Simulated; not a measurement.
Th-, configuration [Rn] 6d3 7s2.

Method: scalar-relativistic Kohn-Sham, PBE, spin-polarised, spherical densities, finite nucleus; open shells are filled with parallel spins first (spin-orbit coupling, left out, can overturn this in heavy ions); Fermi nuclear charge, rms radius 5.7848 fm; hard spherical wall at 3 bohr; computed with a radial shooting solver on a logarithmic mesh with Libxc functionals.

Energy parts (eV):
total: -719084.36
kinetic: 838260.12
electron-nucleus: -1817811.60
Hartree: 272875.16
exchange-correlation: -12408.04

Orbitals (lengths in bohr, moments of r in powers of bohr; <r^-3> diverges for s and p1/2):
| orbital | occ. | eigenvalue (eV) | <r^-3> | <r^2> | <r^4> |
|---|---|---|---|---|---|
| 1s down | 1 | -109858.5 | - | 0.0002786 | 2.202e-07 |
| 1s up | 1 | -109858.5 | - | 0.0002786 | 2.202e-07 |
| 2s up | 1 | -20332.98 | - | 0.004174 | 0.00003048 |
| 2s down | 1 | -20332.83 | - | 0.004174 | 0.00003048 |
| 2p up | 3 | -17020.01 | 43280 | 0.003689 | 0.00002715 |
| 2p down | 3 | -17019.88 | 43280 | 0.003689 | 0.00002715 |
| 3s up | 1 | -5059.173 | - | 0.02673 | 0.001077 |
| 3s down | 1 | -5059.112 | - | 0.02673 | 0.001077 |
| 3p up | 3 | -4133.587 | 10410 | 0.02843 | 0.001265 |
| 3p down | 3 | -4133.520 | 10410 | 0.02843 | 0.001265 |
| 3d up | 5 | -3300.191 | 1179 | 0.02364 | 0.0009746 |
| 3d down | 5 | -3300.082 | 1179 | 0.02364 | 0.0009746 |
| 4s up | 1 | -1235.379 | - | 0.1243 | 0.02211 |
| 4s down | 1 | -1235.253 | - | 0.1243 | 0.02211 |
| 4p up | 3 | -932.6685 | 2699 | 0.1444 | 0.03044 |
| 4p down | 3 | -932.5500 | 2699 | 0.1444 | 0.03044 |
| 4d up | 5 | -617.7516 | 277.1 | 0.1584 | 0.03876 |
| 4d down | 5 | -617.6099 | 277.2 | 0.1583 | 0.03875 |
| 4f up | 7 | -280.5519 | 60.99 | 0.1617 | 0.04736 |
| 4f down | 7 | -280.3965 | 61.00 | 0.1616 | 0.04731 |
| 5s up | 1 | -236.2505 | - | 0.5478 | 0.4225 |
| 5s down | 1 | -235.7992 | - | 0.5481 | 0.4230 |
| 5p up | 3 | -144.6757 | 608.5 | 0.7010 | 0.7080 |
| 5p down | 3 | -144.2649 | 607.8 | 0.7015 | 0.7084 |
| 5d up | 5 | -46.4164 | 48.80 | 1.025 | 1.618 |
| 5d down | 5 | -46.0475 | 48.80 | 1.021 | 1.598 |
| 6s up | 1 | -7.6770 | - | 2.619 | 8.971 |
| 6s down | 1 | -6.4291 | - | 2.580 | 8.732 |
| 6p up | 3 | 14.6890 | 113.0 | 3.221 | 12.95 |
| 6p down | 3 | 16.4712 | 116.9 | 3.187 | 12.73 |
| 6d up | 3 | 43.3980 | 13.44 | 3.785 | 17.51 |
| 6d down | 0 | 45.5477 | 13.56 | 3.773 | 17.43 |
| 7s up | 1 | 67.8285 | - | 3.924 | 20.45 |
| 7s down | 1 | 69.3569 | - | 3.954 | 20.65 |
| 7p up | 0 | 92.9989 | 184.5 | 3.811 | 20.09 |
| 7p down | 0 | 94.2843 | 183.7 | 3.834 | 20.26 |
| 7d up | 0 | 130.5106 | 25.28 | 3.662 | 19.32 |
| 7d down | 0 | 131.7472 | 25.41 | 3.666 | 19.37 |

The highest occupied level is 7s down at 69.357 eV. The configuration is held as typed, so some empty levels lie below it. The pressure on the wall is 3040 GPa. Spin moment in Bohr magnetons: 3. The density falls to 0.001 e/bohr^3 at r = 2.93 bohr. The electron density at the nucleus is 5.73e+06 e/bohr^3 (large components only). The spin density at the nucleus is -18.42 e/bohr^3 (1s -0.22, 2s -2.68, 3s 0.08, 4s 2.43, 5s -0.23, 6s -36.24, 7s 18.44). Summed over all electrons, <r^2> = 64.64 bohr^2, which gives a Langevin (diamagnetic) susceptibility term of -51.2 x 10^-6 cm^3/mol.

The run behind this took 0.28 s of wall time on one thread (processor not recorded).
